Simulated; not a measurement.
Exchange energies: the exact (Fock) value of the Kohn-Sham orbitals and density-functional approximations, in hartree. Species: Mo38+ [He] 2s2; Al3+ [Ne]; Xe25+ [Ar] 3d10 4s1; As [Ar] 3d10 4s2 4p3. Calculated with a radial shooting solver on a logarithmic mesh with Libxc functionals: non-relativistic Kohn-Sham, r2SCAN, spin-polarised, spherical densities, point nucleus; meta-GGA in the generalised Kohn-Sham scheme. Every spin shell is full or empty, so the densities are truly spherical. Functionals are evaluated on that one density, not self-consistently.

functional	Mo38+	Al3+	Xe25+	As
exact	-33.8102	-17.4302	-153.305	-81.4371
LDA	-29.620	-15.922	-144.98	-76.847
B88	-33.779	-17.420	-153.13	-81.574
PBE	-33.507	-17.313	-152.38	-81.183
RPBE	-33.999	-17.432	-152.80	-81.409
OPTX	-33.808	-17.426	-154.93	-82.168
AM05	-30.493	-16.139	-145.73	-77.241
SOGGA	-32.039	-16.760	-149.34	-79.386
B86b	-33.794	-17.429	-153.07	-81.583
EV93	-35.272	-17.698	-153.06	-81.590
TPSS	-34.005	-17.475	-152.71	-81.465
revTPSS	-33.926	-17.370	-151.71	-80.879
MS2	-33.992	-17.459	-152.24	-81.185
Tao-Mo	-34.055	-17.420	-151.87	-81.003
TASK	-32.632	-16.996	-149.97	-79.442

Run times: 4 timed runs behind this needed 0.07 to 0.21 s of wall time each, on one thread (processor not recorded).
